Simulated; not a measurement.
```xyz
12

O    -1.024    1.620   -0.782
Si   -0.258    0.299   -0.198
Si    1.304    1.010    1.373
N    -1.096   -1.156   -0.007
C    -0.227   -1.307   -1.123
F    -0.881   -1.396   -2.353
H    -1.691    1.463   -1.456
H     0.612    1.532    2.581
H     2.170    2.074    0.806
H     2.136   -0.161    1.753
H    -1.568   -1.881    0.505
H     0.522   -2.098   -1.100
```

The species carries charge 0 and has multiplicity 1.

(1) List the PBE0/def2-TZVPP orbital energies in eV. (Best estimate.)

Results:

(1) Computed: Occupied: -1803.38, -1802.73, -673.21, -523.08, -391.33, -280.51, -145.59, -145.11, -100.28, -100.26, -100.24, -99.77, -99.76, -99.76, -32.93, -28.51, -25.41, -17.99, -16.45, -15.50, -14.94, -13.88, -12.84, -11.66, -11.13, -10.40, -10.34, -10.06, -10.04, -8.97, -7.84, -7.34. Lowest empty: -0.47, 0.15, 0.55, 1.06, 1.63, 1.75, 2.03, 2.31.
